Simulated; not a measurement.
Ionisation ladder of terbium, from Tb45+ to Tb53+. Each ion is in the ground configuration listed by NIST, and IE = E(next ion) - E(this ion). Method: scalar-relativistic Kohn-Sham, PBEsol, spin-polarised, spherical densities, point nucleus; open shells are filled with parallel spins first (spin-orbit coupling, left out, can overturn this in heavy ions); computed with a radial shooting solver on a logarithmic mesh with Libxc functionals.

species  configuration  IE, Delta-SCF (eV)  <r> HOMO (bohr)  IE, NIST (eV)    kind  error (eV)
Tb45+         [Ar] 3d2              3675.8            0.195           3698  theory       -22.2
Tb46+         [Ar] 3d1              3791.9            0.193           3814  theory       -22.1
Tb47+             [Ar]              4200.4            0.217           4139  theory       +61.4
Tb48+     [Ne] 3s2 3p5              4302.6            0.216           4242  theory       +60.6
Tb49+     [Ne] 3s2 3p4              4403.2            0.215           4355  theory       +48.2
Tb50+     [Ne] 3s2 3p3              4536.3            0.213           4460  theory       +76.3
Tb51+     [Ne] 3s2 3p2              4641.3            0.212           4760  theory      -118.7
Tb52+     [Ne] 3s2 3p1              4744.5            0.211           4877  theory      -132.5
Tb53+         [Ne] 3s2              5116.7            0.216           5103  theory       +13.7

Reference values: NIST Atomic Spectra Database (exp. = measured, semi-emp. = semi-empirical, theory = theoretical value adopted there). The ionisation energy per charge of the ion left behind rises most, in proportion, at Tb47+ ([Ar]), from 80.678 to 87.509 eV. Open shells are spherical and high-spin; term and fine-structure splittings are not resolved. Spin-orbit splitting is averaged out at the scalar-relativistic level.

Time and hardware: 10 timed runs behind this needed 0.13 to 5.5 s of wall time each (median 0.16 s), on one thread (processor not recorded).
